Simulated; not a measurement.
Reactions of `CC(C)N(C)[SiH2]Cl`.

Gas-phase electronic energies from the program, PBE0-D4/def2-TZVP geometries. CCSD(T)/CBS is the MP2 limit (def2-TZVPP, def2-QZVPP) plus CCSD(T) − MP2 in def2-TZVPP, frozen cores. This one scheme is used for every species. Functionals use def2-TZVPP. For Br, Ge, Ti outer-core shells are correlated without core-valence functions, which leaves a few kJ/mol of doubt a bond. Scalar relativity is left out up to krypton. One conformer a species, not always the lowest.

| reaction | CCSD/CBS(def2) (kcal/mol) | MP2/CBS(def2) (kcal/mol) | B2PLYP (kcal/mol) |
| --- | --- | --- | --- |
| `CC(C)N(C)[SiH2]Cl` + H–F → `F[SiH2]Cl` + `CNC(C)C` | -17.8 | -15.3 | -19.9 |
| `CC(C)N(C)[SiH2]Cl` + `[OH][GeH2][F]` → `CC(C)[O][GeH2][F]` + `CN[SiH2]Cl` | 2.2 | 4.3 | 1.0 |
| `CC(C)N(C)[SiH2]Cl` + `N[SiH2][SiH3]` → `[SiH3][SiH2]N[SiH2]Cl` + `CNC(C)C` | -2.1 | -1.3 | -1.8 |
| `CC(C)N(C)[SiH2]Cl` + `FC[SiH3]` → `FC([SiH3])[SiH2]Cl` + `CNC(C)C` | 18.4 | 19.8 | 18.2 |
| `CC(C)N(C)[SiH2]Cl` + HBr → `Cl[SiH2]Br` + `CNC(C)C` | -6.9 | -6.5 | -7.1 |
| `CC(C)N(C)[SiH2]Cl` + `C[NH][GeH2][Cl]` → `C[N]([SiH2]Cl)[GeH2][Cl]` + `CNC(C)C` | -0.9 | -0.6 | -0.7 |
| `CC(C)N(C)[SiH2]Cl` + `[OH][Ti]([OH])([OH])[OH]` → `CC(C)[O][Ti]([OH])([OH])[OH]` + `CN[SiH2]Cl` | -0.5 | 0.8 | -1.9 |
| `CC(C)N(C)[SiH2]Cl` + `CN[SiH2]F` → `CN([SiH2]F)[SiH2]Cl` + `CNC(C)C` | -0.1 | 0.4 | 0.2 |

(1) Give the CCSD(T)/CBS values in the same order. (Best estimate.)

Largest T1 diagnostic: 0.024, for `[OH][Ti]([OH])([OH])[OH]`.

Results:

(1) The calculation gave: -16.6, 2.8, -1.8, 18.5, -6.3, -0.8, -0.5, 0.1 kcal/mol.

Wall times of runs on species here (2 to 19 atoms): PBE0-D4/def2-TZVPP single point (19 runs), 0.15 to 14 s each on 2 to 4 threads, plus one NVIDIA H100 GPU for 4 of the runs; PBE0-D4/def2-TZVP vibrational analysis (13 runs), 1.2 s to 6.3 min each on 2 to 4 threads, plus one NVIDIA H100 GPU for one of the runs. They ran on various AMD EPYC, Arm Neoverse and Intel Xeon processors (where recorded). Some hosts and some GPUs were shared, and the program was a development build.
